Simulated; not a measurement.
A set of 12 reactions (hydrogenolysis), with CCSD(T)/CBS values in kJ/mol:

```tsv
reaction	ΔE
`[CH3][SnH]([F])[SiH2]F` + H₂ → `[CH3][SnH2][F]` + `F[SiH3]`	-3.8
`S[SiH2][SiH2]CCl` + H₂ → `C[SiH2][SiH2]S` + HCl	-98.3
`OC(=S)[TeH]` + H₂ → H₂Te + `OC=S`	-44.7
`[NH2][GeH2][CH2]O` + H₂ → `[NH2][GeH3]` + CH₃OH	-29.7
`C[BH][Ga]([CH3])[F]` + H₂ → `BC` + `[CH3][GaH][F]`	-27.3
`O[Si](F)([SiH3])Cl` + H₂ → `O[SiH]([SiH3])Cl` + H–F	133.4
`CCO[Si](C)(F)Cl` + H₂ → `C[SiH](F)Cl` + `CCO`	105.8
`[OH][SnH2][O][SiH3]` + H₂ → `[OH][SnH3]` + `O[SiH3]`	37.6
`C#C[SiH](C)OC` + H₂ → `CO[SiH2]C` + `C#C`	31.8
`OC(F)BCl` + H₂ → `OCF` + `BCl`	-34.1
`BC(=C)[SiH2][SiH3]` + H₂ → `C=C[SiH2][SiH3]` + BH₃	11.0
`FC1CC(F)(F)C1` + H₂ → `F[C@H]1C[C@@H](F)C1` + H–F	-62.3
```

Calculated with an electronic-structure code (gas phase, PBE0-D4/def2-TZVP geometries, no zero-point term in ΔE). CBS: MP2 limit from def2 TZ/QZ plus the TZ coupled-cluster correction, frozen cores. This one scheme is used for every species. DFT in def2-TZVPP. B3LYP here is the variant with VWN-RPA as its local correlation; programs differ in this. Elements past krypton have def2 core potentials. For Ga, Ge, Sn, Te outer-core shells are correlated without core-valence functions, which leaves a few kJ/mol of doubt a bond. Scalar relativity is left out up to krypton. One conformer a species, not always the lowest.

Give the mean, mean absolute and largest difference (level minus CCSD(T)/CBS, kJ/mol) for: r2SCAN-D4, PBE0-D4, B3LYP-D4, ωB97X-V, ωB97M-V, PBE, B3LYP, MP2/def2-TZVPP, SCS-MP2/def2-TZVPP, CCSD(T)/def2-TZVPP, HF/def2-QZVPP, MP2/def2-QZVPP, SCS-MP2/def2-QZVPP, MP2/CBS(def2). (Best estimate.)

Computed: 
```
             level   mean  mean absolute  largest
         r2SCAN-D4    4.5            5.4     19.4
           PBE0-D4   -1.6            4.5    -15.3
          B3LYP-D4    0.8            3.1     10.9
           ωB97X-V   -2.5            5.6     15.4
           ωB97M-V   -1.4            5.0     13.6
               PBE   -1.4            6.4    -18.7
             B3LYP   -8.4           10.0    -16.9
    MP2/def2-TZVPP    1.8            3.4      7.6
SCS-MP2/def2-TZVPP   -3.1            3.7    -11.0
CCSD(T)/def2-TZVPP   -3.0            3.7     -8.3
     HF/def2-QZVPP  -23.1           24.1    -47.8
    MP2/def2-QZVPP    3.5            4.4     12.6
SCS-MP2/def2-QZVPP   -1.6            3.1     -7.7
     MP2/CBS(def2)    4.8            5.7     15.9
```

The largest T1 diagnostic in the set is 0.018, for `OC=S` (customary mark 0.02).

CCSD(T)/CBS is a level of theory with its own doubt, and the functionals carry their triple-zeta basis error, so these figures describe this set and don't rank the functionals.

Wall times of runs on species here (2 to 15 atoms): PBE0-D4/def2-TZVPP single point (36 runs), 0.05 to 6 s each on 2 to 4 threads, plus one NVIDIA H100 GPU for 2 of the runs; B97M-V/def2-TZVPP single point (29 runs), 0.15 to 18 s each on 2 to 4 threads, plus one NVIDIA H100 GPU for one of the runs; PBE0-D4/def2-TZVP relaxation (36 runs), 0.15 to 92 s each on 2 to 4 threads, plus one NVIDIA H100 GPU for 3 of the runs; PBE0-D4/def2-TZVP vibrational analysis (29 runs), 0.15 s to 4.2 min each on 2 to 4 threads, plus one NVIDIA H100 GPU for one of the runs. They ran on various AMD EPYC, Arm Neoverse and Intel Xeon processors (where recorded). Some hosts and some GPUs were shared, so the times are rough. The program was a development build.
